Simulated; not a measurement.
All-electron atom: In+ in [Kr] 4d10 5s2. Calculated with a radial shooting solver on a logarithmic mesh with Libxc functionals: scalar-relativistic Kohn-Sham, LDA (Slater exchange, Perdew-Zunger correlation), spin-polarised, spherical densities, point nucleus.

Unscreened Slater integrals over Kohn-Sham orbitals (hartree). They are taken over the spin-up orbitals. Empty in this configuration: 5p.

F0(5s,5s): 0.36594
F0(5s,4d): 0.44913
G2(5s,4d): 0.066459
F0(5s,4p): 0.46243
G1(5s,4p): 0.028130
F0(5s,4s): 0.46594
G0(5s,4s): 0.018696
F0(5s,5p): 0.31928
G1(5s,5p): 0.20366
F0(4d,4d): 0.76984
F2(4d,4d): 0.38139
F4(4d,4d): 0.24922
F0(4d,4p): 0.85637
F2(4d,4p): 0.42292
G1(4d,4p): 0.53455
G3(4d,4p): 0.32693
F0(4d,4s): 0.88279
G2(4d,4s): 0.39695
F0(4d,5p): 0.36496
F2(4d,5p): 0.093167
G1(4d,5p): 0.035468
G3(4d,5p): 0.029598
F0(4p,4p): 0.97642
F2(4p,4p): 0.51041
F0(4p,4s): 1.0154
G1(4p,4s): 0.68834
F0(4p,5p): 0.37220
F2(4p,5p): 0.070265
G0(4p,5p): 0.012922
G2(4p,5p): 0.016197
F0(4s,4s): 1.0601
F0(4s,5p): 0.37423
G1(4s,5p): 0.017436
F0(5p,5p): 0.28845
F2(5p,5p): 0.15369

Time and hardware: the calculation behind this needed 0.23 s (wall time) on one thread (processor not recorded).
